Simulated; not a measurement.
CH4OSeSi (`O[SiH]1C[Se]1`), charge 0, multiplicity 1.

Q: Give a relaxed structure at PBE0-D4/def2-TZVP (the Gaussian-basis code of the program). (Best estimate.)

A: The calculation gave: 
Z-matrix (Å, degrees):
```
Si
C 1 1.821
Se 1 2.219 2 59.7
O 1 1.633 2 116.2 3 113.4
H 1 1.477 2 120.8 3 -105.7
H 2 1.085 1 119.3 3 -103.8
H 2 1.085 1 121.6 3 103.6
H 4 0.958 1 118.8 2 -157.5
```

Wall-clock times of runs on this molecule (8 atoms): PBE0-D4/def2-TZVP relaxation, 25 s; PBE0-D4/def2-TZVP vibrational analysis, 93 s. They ran on 4 threads of Arm Neoverse V1. The hosts were shared, and the program was a development build.
